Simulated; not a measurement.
The numbers below are computed, except where a source is named.
All-electron atom: the ruthenium ion Ru7+ in [Ar] 3d10 4s1 4p6 4d(3/2: 2, 5/2: 0) (not the ground configuration). Level of theory: Dirac Kohn-Sham, relativistic LDA (MacDonald-Vosko exchange, VWN5 correlation), spin-unpolarised, spherical densities, finite nucleus; Fermi nuclear charge, rms radius 4.4809 fm (a radial shooting solver on a logarithmic mesh with Libxc functionals).

Spin-orbit splittings of the eigenvalues, e(l+1/2) - e(l-1/2), with zeta = 2 splitting/(2l+1) and mean radii in bohr:

| shell | occ. | splitting (eV) | zeta (eV) | <r> j=l-1/2 | <r> j=l+1/2 |
|---|---|---|---|---|---|
| 2p | 6 | 129.8 | 86.55 | 0.1239 | 0.1286 |
| 3p | 6 | 22.16 | 14.77 | 0.3957 | 0.4063 |
| 3d | 10 | 4.352 | 1.741 | 0.3809 | 0.3843 |
| 4p | 6 | 4.053 | 2.702 | 1.027 | 1.050 |
| 4d | 2 | 0.6171 | 0.2468 | 1.204 | 1.211 |

The run behind this needed 0.1 s of wall time on one thread (processor not recorded).
